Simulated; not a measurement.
# Insertion of a multiple bond into an element–hydrogen or element–carbon bond (the π bond opens)

Start structure (C$_{2}$H$_{5}$AlCl$_{2}$, singlet), relaxed at PBE0-D4/def2-TZVP:

Al1  (0.174, -1.338, 0.308)
H2  (1.691, -1.542, -0.055)
Cl3  (-1.278, -2.132, -1.006)
Cl4  (-0.354, -1.236, 2.351)
C5  (-0.687, 1.058, -0.096)
C6  (0.607, 1.006, -0.431)
H7  (-1.466, 0.856, -0.822)
H8  (-1.000, 1.313, 0.910)
H9  (0.923, 0.779, -1.444)
H10  (1.389, 1.237, 0.286)
(Å)

The step: AlHCl₂ ([Cl][AlH][Cl]) + C₂H₄ (C=C) → C₂H₅AlCl₂ ([CH3][CH2][Al]([Cl])[Cl]); bonds formed: Al1–C5, H2–C6; bonds broken: Al1–H2. Basis: def2-TZVPP and def2-QZVPP; cores frozen in the correlated methods. Extrapolation: Hartree–Fock as exp(−7.88 √X), correlation as X^−2.97. Energies below are by CCSD(T) at an estimated basis limit (MP2 extrapolated from triple and quadruple zeta, plus CCSD(T) − MP2 in triple zeta).

Task: What are the electronic barrier and the energy of the step, from the start structure to the end structure? (To be estimated.)

Result: Computed: Barrier 76.8 kJ/mol; step energy -93.6 kJ/mol (downhill); reverse barrier, their difference, 170.4 kJ/mol. Barrier and step energy count from the start structure, the reverse barrier from the end structure.

The saddle point: One imaginary mode of 653i cm⁻¹.
```json
{"pair": "Al1–C5", "start (Å)": "2.58", "saddle (Å)": "2.10", "end (Å)": "1.94"}
{"pair": "H2–C6", "start (Å)": "2.79", "saddle (Å)": "1.74", "end (Å)": "1.09"}
{"pair": "Al1–H2", "start (Å)": "1.57", "saddle (Å)": "1.65", "end (Å)": "3.17"}
```

Zero-point energy (harmonic, PBE0-D4): ZPE is 167.2 kJ/mol at the start and 167.4 kJ/mol at the saddle, so the barrier goes from 76.8 to 77.0 kJ/mol.

T1 diagnostic: at most 0.013. The start structure is not quite a true minimum (one mode of 50i cm⁻¹).

Labels in which every atom is bracketed show which atoms are joined, not bond orders.

For scale, one of the runs: CCSD(T)/def2-TZVPP, 258 basis functions, launched by `dft run in.yaml --threads 4 --pin off --events-out ev --progress --plain --max-ram 9574MiB`. Hardware: 4 CPU threads of an Intel Xeon Platinum 8488C, shared host. Wall time 87 s; peak host memory 5.5 GiB.
